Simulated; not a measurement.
Trend from Fe4+ to Hs4+: ionisation energy by Delta-SCF between NIST ground configurations, and size. Calculated with a radial shooting solver on a logarithmic mesh with Libxc functionals: scalar-relativistic Kohn-Sham, PBE, spin-unpolarised, spherical densities, finite nucleus; Fermi nuclear charge, rms radius of each element as measured or else 0.836 A^(1/3) + 0.57 fm.

[
 {"species": "Fe4+", "configuration": "[Ar] 3d4", "configuration of the ion": "[Ar] 3d3", "IE (eV)": "74.420", "NIST (eV)": "75.0", "kind": "semi-emp.", "outermost": "3d", "<r> outermost (bohr)": "0.921", "r at 0.001 e/bohr^3 (bohr)": "2.51"},
 {"species": "Ru4+", "configuration": "[Kr] 4d4", "configuration of the ion": "[Kr] 4d3", "IE (eV)": "59.612", "NIST (eV)": "59", "kind": "theory", "outermost": "4d", "<r> outermost (bohr)": "1.37", "r at 0.001 e/bohr^3 (bohr)": "3.01"},
 {"species": "Os4+", "configuration": "[Xe] 4f14 5d4", "configuration of the ion": "[Xe] 4f14 5d3", "IE (eV)": "55.132", "NIST (eV)": "55", "kind": "theory", "outermost": "5d", "<r> outermost (bohr)": "1.54", "r at 0.001 e/bohr^3 (bohr)": "3.18"},
 {"species": "Hs4+", "configuration": "[Rn] 5f14 6d4", "configuration of the ion": "[Rn] 5f14 6d3", "IE (eV)": "50.381", "NIST (eV)": "51.2", "kind": "semi-emp.", "outermost": "6d", "<r> outermost (bohr)": "1.76", "r at 0.001 e/bohr^3 (bohr)": "3.42"}
]

Reference values: NIST Atomic Spectra Database (exp. = measured, semi-emp. = semi-empirical, theory = theoretical value adopted there). Spin polarisation and multiplet splitting are left out, so open shells lie too high by an amount that depends on their filling. Spin-orbit splitting is averaged out at the scalar-relativistic level.

Beside tabulated values, note that spin-unpolarised runs miss the spin-polarisation part of the exchange energy of open shells, and scalar-relativistic runs lack spin-orbit coupling.

Time and hardware: 8 timed runs behind this needed 0.08 to 0.2 s of wall time each (median 0.13 s), on one thread (processor not recorded).
